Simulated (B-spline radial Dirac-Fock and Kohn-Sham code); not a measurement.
# 6p1/2 photoionisation of Fm⁵⁺ near threshold

System: Fm⁵⁺ in the configuration [Rn] 5f9. The computed 6p1/2 threshold is 103.4 eV; without correlation, outer thresholds are uncertain by 1 to 2 eV. With an open shell the threshold is an average over the terms of the final ion.

Input file task.json (cfg lists n, l and occupation; rrms is the nuclear radius in fm):

```json
{"items": [{
  "Z": 100,
  "q": 5,
  "cfg": [[1, 0, 2], [2, 0, 2], [2, 1, 6], [3, 0, 2], [3, 1, 6], [3, 2, 10], [4, 0, 2], [4, 1, 6], [4, 2, 10], [4, 3, 14], [5, 0, 2], [5, 1, 6], [5, 2, 10], [5, 3, 9], [6, 0, 2], [6, 1, 6]],
  "A": 257,
  "rrms": 5.8852,
  "do": ["binding", "quiet", "photo", "scan"],
  "hv": [25.1, 28.0, 30.6, 32.9, 38.6, 49.4, 137.0, 460.0, 761.0, 844.0, 911.0, 1530.0, 1760.0, 1880.0, 2790.0, 3550.0, 4180.0, 4500.0, 5630.0, 9350.0, 12300.0, 14500.0, 93900.0, 124000.0]
}]}
```

Command: `python xray_run.py task.json out`

Calculated with a radial atomic solver, using Dirac-Hartree-Slater photoionisation with all multipoles and Dirac-Fock thresholds. Interchannel coupling and autoionising resonances are not included, so magnitudes near threshold are approximate.

| kinetic energy (eV) | σ (Mb) | β |
| --- | --- | --- |
| 1.5 | 0.587 | 1.97 |
| 2.3 | 0.573 | 1.96 |
| 3.7 | 0.552 | 1.94 |
| 5.7 | 0.520 | 1.91 |
| 9.0 | 0.472 | 1.88 |
| 14.0 | 0.408 | 1.83 |
| 21.9 | 0.351 | 1.75 |
| 34.2 | 0.265 | 1.64 |
| 53.5 | 0.178 | 1.46 |
| 83.7 | 0.104 | 1.19 |
| 130.9 | 0.0542 | 0.83 |
| 204.6 | 0.0263 | 0.41 |
| 319.9 | 0.0124 | 0.04 |

The cross section shows no minimum in this range. It is largest at the lowest energy, 0.587 Mb. β ranges from 0.00 (at 400.0 eV) to 1.97.

Run: 13 s of CPU time on 1 thread of AMD EPYC 7571 (shared host), peak memory 0.45 GiB.
